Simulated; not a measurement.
Ne VII, configuration [He] 2s1 2p1 (not the ground configuration). Method: non-relativistic Kohn-Sham, LDA (Slater exchange, Perdew-Wang correlation), spin-polarised, spherical densities, point nucleus; open shells are filled with parallel spins first; computed with a radial shooting solver on a logarithmic mesh with Libxc functionals.

Local quantities along the radius. ELF = 1/(1 + alpha^2) is the electron localisation function; alpha = (tau - tau_W)/tau_unif compares the Pauli kinetic energy density with that of the uniform gas (summed over spins); 4 pi r^2 rho is in e/bohr.

r (bohr)	ELF	alpha	4 pi r^2 rho
0.006127	1.000	0.002054	0.2559
0.007423	1.000	0.002128	0.3661
0.009067	1.000	0.002225	0.5285
0.01099	1.000	0.002344	0.7468
0.01342	1.000	0.002505	1.061
0.01639	1.000	0.002719	1.492
0.01986	1.000	0.002992	2.044
0.02426	1.000	0.003382	2.794
0.02939	1.000	0.003905	3.703
0.0359	1.000	0.004693	4.854
0.04384	1.000	0.005887	6.186
0.05312	1.000	0.007688	7.557
0.06489	1.000	0.01081	8.939
0.07862	1.000	0.01615	10.02
0.09603	0.999	0.02692	10.63
0.1173	0.997	0.05018	10.50
0.1421	0.990	0.1029	9.567
0.1736	0.943	0.2469	7.902
0.2103	0.721	0.6225	6.001
0.2569	0.305	1.509	4.241
0.3138	0.160	2.290	3.158
0.3802	0.264	1.670	2.855
0.4643	0.591	0.8316	3.001
0.5626	0.809	0.4853	3.084
0.6872	0.879	0.3719	2.725
0.8394	0.877	0.3749	1.921
1.017	0.815	0.4765	1.060
1.242	0.618	0.7857	0.4135
1.505	0.265	1.664	0.1161
1.838	0.038	5.045	0.01963
2.245	0.002	22.64	0.001905

On this mesh the ELF has minima near r = 0.31 bohr, which separate the shells, and maxima near 0.76 (0.88).

Self-consistent cycle (total energy in hartree, residual of the potential): 1: -108.764606, 5e+00; 2: -108.912742, 3e+00; 3: -109.041287, 2e-02; 4: -109.041298, 9e-03; 5: -109.041300, 9e-04; 6: -109.041300, 5e-06; 7: -109.041300, 1e-06; 8: -109.041300, 7e-07; 9: -109.041300, 2e-07; 10: -109.041300, 2e-08; 11: -109.041300, 8e-09; 12: -109.041300, 1e-11.

Time and hardware: the calculation behind this took 0.07 s (wall time) on one thread (processor not recorded).
